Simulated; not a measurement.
Question: The einsteinium ion Es3+ is in [Rn] 5f10. Calculated with a radial shooting solver on a logarithmic mesh with Libxc functionals: scalar-relativistic Kohn-Sham, PBEsol, spin-polarised, spherical densities, finite nucleus; Fermi nuclear charge, rms radius of each element as measured or else 0.836 A^(1/3) + 0.57 fm. Open shells are filled with parallel spins first. One electron is removed from 6s, 5f, 5d, 6p in turn, with full relaxation. Which removal costs least, and what does each cost?

Answer: 5f 40.503 eV; 6p 57.785 eV; 6s 93.013 eV; 5d 169.57 eV. The 5f electron leaves first.

Cost: 5 timed runs behind this took 0.32 to 0.42 s of wall time each (median 0.33 s), on one thread (processor not recorded).
